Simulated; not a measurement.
Input file:

```yaml
crystal:
  periodic: [false, false, false]
  atoms:
    - { symbol: C, position_ang: [-1.241632, 0.496124, 0.819372] }
    - { symbol: C, position_ang: [0.075485, 0.068352, 0.273563] }
    - { symbol: "N", position_ang: [1.14955, 0.21133, 1.023392] }
    - { symbol: F, position_ang: [-0.444656, 0.442142, -2.625189] }
    - { symbol: Al, position_ang: [0.397461, -0.731477, -1.624362] }
    - { symbol: H, position_ang: [-1.215797, 0.963855, 1.821921] }
    - { symbol: H, position_ang: [-1.917509, -0.379112, 0.839847] }
    - { symbol: H, position_ang: [-1.697726, 1.193122, 0.091843] }
    - { symbol: H, position_ang: [2.058764, -0.048725, 0.621596] }
    - { symbol: H, position_ang: [1.144354, 0.586732, 1.981405] }
    - { symbol: H, position_ang: [-0.277879, -2.218686, -1.587918] }
    - { symbol: H, position_ang: [2.046485, -0.638756, -1.60137] }
basis:
  gaussian: { orbitals: "6-31G" }
hamiltonian:
  xc: pbe
  dispersion: d4
md:
  timestep: 1.0
  n_steps: 109
  ensemble: nve
  temperature: 1000.0
  initial_velocities: maxwell_boltzmann
  seed: 879613
  masses: [{ species: H, mass: 2.014 }]
```

Launched with:

```bash
$ dft run input.yaml --threads 1 --pin off --max-ram 2048MiB --backend cpu --events-out ev --progress --plain --runs-dir out
```

Hardware: 1 thread of Intel(R) Xeon(R) Platinum 8259CL CPU @ 2.50GHz (Skylake/Cascade Lake), on a shared host.

Task: Roughly how long does this run take, and how much memory?

Result: 8.3 min, with a peak of 0.14 GiB, for 110 ionic steps.
